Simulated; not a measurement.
Input (r2SCAN/def2-TZVPD):

Input:
```yaml
crystal:
  periodic: [false, false, false]
  atoms:
    - {symbol: P, position_ang: [-0.00000000, -0.00000000, -0.08928302]}
    - {symbol: H, position_ang: [0.00000000, 0.00000000, 1.33924536]}
basis:
  gaussian:
    orbitals: def2-TZVPD
hamiltonian:
  xc: {name: r2SCAN}
total_charge: 1
magnetization: {spin_polarized: true, initial_magnetization: 1}
```

End of the output:

```
integrals: 0.01 GiB planned
326 factors; their error is unknown
mean field: 0.12 GiB planned
mean field evaluation 1: about -9291.5304 eV, gradient 9.3e0 eV
mean field evaluation 2: about -9291.9297 eV, gradient 4.5e0 eV
mean field evaluation 4: about -9292.0201 eV, gradient 3.6e-1 eV
mean field evaluation 8: about -9292.0089 eV, gradient 2.9e-3 eV
mean field evaluation 16: about -9292.0089 eV, gradient 1.5e-5 eV
mean field evaluation 32: about -9292.0089 eV, gradient 1.5e-5 eV
mean field -9292.00891015 eV, -341.4750290982 hartree, gradient 1.5e-5 eV, S^2 0.759232; 2 other end points of the search recorded, 0 dependent functions left out
reference -9292.00891924 eV, -341.4750294321 hartree; 8, 7 occupied and 44, 45 virtual orbitals, 326 factors
Total energy: -9292.00891924 eV, -341.4750294321 hartree
```
